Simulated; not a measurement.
Reactions of C3H7FGe, SMILES `C=[C](F)[GeH2][CH3]`.

Program: an electronic-structure code. Geometries: PBE0-D4/def2-TZVP. ΔE: electronic, gas phase. CCSD(T)/CBS is the MP2 limit (def2-TZVPP, def2-QZVPP) plus CCSD(T) − MP2 in def2-TZVPP, frozen cores. This one scheme is used for every species, atoms too. Functionals use def2-TZVPP. No spin–orbit coupling; open shells (•) take unrestricted orbitals. Spin–orbit coupling would lower the free atoms: a little for C, F; clearly for Ge. def2 core potentials past Kr. Bonds to Ge, I, Te are less sure, by a few kJ/mol each and by 10 to 20 or more in all where they break to atoms, as the def2 sets lack core-valence functions. Scalar relativity is left out up to krypton. One conformer a species, not always the lowest.

```csv
reaction,B2PLYP (kcal/mol),r2SCAN-D4 (kcal/mol),CCSD/CBS(def2) (kcal/mol),ωB97M-V (kcal/mol)
`C=[C](F)[GeH2][CH3]` → `F[C@H]1C[C@@H]1[GeH3]`,15.2,13.1,13.8,12.9
`C=[C](F)[GeH2][CH3]` + HI → `[CH3][GeH2][I]` + `C=CF`,-25.7,-25.4,-25.8,-25.0
`C=[C](F)[GeH2][CH3]` + `[AlH2][Cl]` → `[CH3][GeH2][AlH][Cl]` + `C=CF`,-9.8,-10.7,-9.9,-9.2
`C=[C](F)[GeH2][CH3]` + `C[SiH2]OC(F)F` → `C[SiH2][O][GeH2][CH3]` + `C=C(F)C(F)F`,-13.2,-12.1,-13.6,-12.2
`C=[C](F)[GeH2][CH3]` → 3 C• + F• + Ge• + 7 H•,1043.2,1057.9,1039.8,1054.0
`C=[C](F)[GeH2][CH3]` → `[F][GeH]1[CH2]C[CH2]1`,-29.7,-30.2,-32.2,-30.8
`C=[C](F)[GeH2][CH3]` + H₂Te → `[CH3][GeH2][TeH]` + `C=CF`,-20.3,-20.1,-20.6,-19.4
`C=[C](F)[GeH2][CH3]` → `C[CH](C)[Ge][F]`,-33.1,-30.9,-34.5,-34.4
`C=[C](F)[GeH2][CH3]` + `CCN` → `[CH3][GeH2][CH2]N` + `C=C(C)F`,-2.2,-2.5,-2.3,-2.3
`C=[C](F)[GeH2][CH3]` + H–F → `C=C(F)F` + `[CH3][GeH3]`,8.4,6.5,11.9,8.0
```

(1) Give the CCSD(T)/CBS values in the same order. (Best estimate.)

Largest T1 diagnostic: 0.013, for `C[CH](C)[Ge][F]`.

Answers

(1) The calculation gave: 14.4, -25.3, -9.7, -13.2, 1055.3, -32.0, -20.3, -33.9, -2.0, 12.6 kcal/mol.

Wall-clock times of runs on species here (2 to 15 atoms): PBE0-D4/def2-TZVPP single point (20 runs), 0.15 to 6 s each on 2 to 4 threads, plus one NVIDIA H100 GPU for one of the runs; PBE0-D4/def2-TZVP vibrational analysis (13 runs), 1.2 s to 3.3 min each on 2 to 4 threads. They ran on various AMD EPYC, Arm Neoverse and Intel Xeon processors (where recorded). Some hosts and some GPUs were shared with other jobs. The program was a development build.
